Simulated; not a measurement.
Consider the silylene loss: `CO[Si]([SiH3])(Cl)Cl` → `CO[SiH](Cl)Cl` + `[SiH2]`.

Isolated molecules relaxed with PBE0-D4/def2-TZVP; ΔE leaves out vibrations. CBS: MP2 limit from def2 TZ/QZ plus the TZ coupled-cluster correction, frozen cores. This one scheme is used for every species. DFT in def2-TZVPP. Each species was taken in one conformer, which may not be the lowest.

```json
{"level": "LDA (SPW92)", "ΔE (eV)": "2.85", "difference from CCSD(T)/CBS": "0.41"}
{"level": "BLYP-D4", "ΔE (eV)": "2.38", "difference from CCSD(T)/CBS": "-0.06"}
{"level": "r2SCAN0-D4", "ΔE (eV)": "2.68", "difference from CCSD(T)/CBS": "0.24"}
{"level": "BHLYP-D4", "ΔE (eV)": "2.50", "difference from CCSD(T)/CBS": "0.06"}
{"level": "CAM-B3LYP-D4", "ΔE (eV)": "2.47", "difference from CCSD(T)/CBS": "0.03"}
{"level": "revPBE", "ΔE (eV)": "2.35", "difference from CCSD(T)/CBS": "-0.09"}
{"level": "BLYP", "ΔE (eV)": "2.17", "difference from CCSD(T)/CBS": "-0.27"}
{"level": "r2SCAN0", "ΔE (eV)": "2.65", "difference from CCSD(T)/CBS": "0.21"}
{"level": "HF/def2-TZVPP", "ΔE (eV)": "2.14", "difference from CCSD(T)/CBS": "-0.30"}
{"level": "CCSD/def2-TZVPP", "ΔE (eV)": "2.30", "difference from CCSD(T)/CBS": "-0.14"}
{"level": "CCSD(T)/CBS", "ΔE (eV)": "2.44", "difference from CCSD(T)/CBS": "0"}
```

Largest T1 diagnostic among the species: 0.014.

In def2-TZVPP, CCSD(T) changes the Hartree–Fock value by +0.23 eV (the triples alone add +0.06 eV) and MP2 changes it by +0.39 eV. The D4 term adds +0.17 eV with B3LYP and +0.10 eV with PBE0; it sums over pairs of atoms, weighted by their polarisabilities, and B3LYP, whose exchange is more repulsive, gets the larger term.

B3LYP here is the variant with VWN-RPA as its local correlation; programs differ in this.

CCSD(T)/CBS has its own doubt, a few kJ/mol and more with outer-core shells, so smaller differences from it don't rank the levels.

Wall times of runs on species here (3 to 12 atoms): BLYP-D4/def2-TZVPP single point (3 runs), 0.25 to 11 s each; CAM-B3LYP-D4/def2-TZVPP single point (3 runs), 0.3 to 21 s each; r2SCAN0-D4/def2-TZVPP single point (3 runs), 0.5 to 30 s each; PBE0-D4/def2-TZVP vibrational analysis (2 runs), 0.9 s to 2.3 min each. They ran on 2 to 4 threads of Arm Neoverse V1 (where recorded). Some hosts were shared, so the times are rough. The program was a development build.
